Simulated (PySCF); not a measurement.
Positional isomers: norbornane mercapto+boryl. All species are isolated molecules in the gas phase. One relaxed conformer stands for each flexible species; it need not be the lowest. Strings in code marks are SMILES.

Level of theory: PBE0-D3(BJ)/def2-TZVP // PBE0-D3(BJ)/def2-SVP (PySCF). All candidates: neutral, multiplicity 1. Excitations are Tamm–Dancoff values on a coarser integration grid. The basis has no diffuse functions, so Rydberg states are missing or too high.

The T1 excitation (TDA) is 4.14 eV. The HOMO–LUMO gap is 5.24 eV and the LUMO is -1.39 eV.

### Question
Identify which member has these values.
A. `B[C@@H]1[C@H]2CC[C@]1(S)CC2`
B. `B[C@]12CC[C@](S)(CC1)C2`
C. `B[C@@H]1C[C@@H]2C[C@H]1[C@H](S)C2`
D. `B[C@@H]1C[C@@]2(S)CC[C@@H]1C2`

### Answer
A, `B[C@@H]1[C@H]2CC[C@]1(S)CC2`. The others give `B[C@]12CC[C@](S)(CC1)C2`: 4.36 eV, 5.28 eV, -1.38 eV; `B[C@@H]1C[C@@]2(S)CC[C@@H]1C2`: 4.44 eV, 5.27 eV, -1.40 eV; `B[C@@H]1C[C@@H]2C[C@H]1[C@H](S)C2`: 4.51 eV, 5.53 eV, -1.20 eV
